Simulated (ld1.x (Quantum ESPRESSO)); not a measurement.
# LDA (PZ) PAW dataset for nobelium, scalar-relativistic all-electron reference.

- Element: No
- Generator: ld1.x (Quantum ESPRESSO) 7.5
- Type: PAW
- Functional: LDA (PZ)
- Relativity: scalar-relativistic
- Frozen core: [Xe] 4f14 5d10
- Valence charge: 24
- Reference configuration: 5f13.5 6s2 6p6 6d0.5 7s2 7p0
- Partial waves: 6s (bound): rcut 1.70, rcutus 2.30 bohr; 7s (bound): rcut 1.70, rcutus 2.30 bohr; 6p (bound): rcut 2.35, rcutus 2.65 bohr; 7p (bound, empty): rcut 2.35, rcutus 2.65 bohr; 6d (bound): rcut 2.35, rcutus 2.95 bohr; 6d channel at 3.25 Ry: rcut 2.35, rcutus 2.95 bohr; 5f (bound): rcut 1.35, rcutus 1.55 bohr; 5f channel at 0.3 Ry: rcut 1.35, rcutus 1.55 bohr
- Local potential: all-electron potential smoothed inside 2.90 bohr (lloc = -1)
- Core correction: Bessel-smoothed model core inside 1.45 bohr
- Augmentation charge: BG, radius 1.30 bohr

All-electron outer shells of the reference configuration (LDA (PZ), scalar-relativistic, ld1.x):

```
shell  level (eV)  outermost node (bohr)  outermost maximum (bohr)
   5p     -305.54                   0.35                      0.59
   5d     -149.65                   0.36                      0.65
   6s      -66.76                   0.64                      1.09
   6p      -27.79                   0.73                      1.35
   5f       -8.64                   0.36                      0.78
   7s       -4.90                   1.44                      2.97
   7p       -1.07                   1.91                      4.77
   6d       -1.05                   0.88                      2.25
```

(1) Estimate the cutoffs (Ry, on a coarse ladder) from which the occupation-weighted sum of valence levels, in a spherical-Bessel basis at the reference potential, stays within 10 and 1 mRy of its value at 400 Ry.

(2) What does a ghost test show?

(3) Is the overlap operator S = 1 + Σ q|β⟩⟨β| positive definite (Bessel basis up to 400 Ry)?

(4) Which valence shell sets the plane-wave cutoff?

Results:

(1) 80 Ry and 140 Ry.

(2) No extra level below or beside the all-electron valence levels (s, p, d, f tested).

(3) Yes: its lowest eigenvalue is 0.09 (p channel).

(4) 5f: its level needs 80 Ry to come within 1 mRy, against 21 Ry for 7s.

Test run stopped at test 1 of 9 (negative rho).

The calculation behind this took 2.1 s on one thread (processor not recorded).
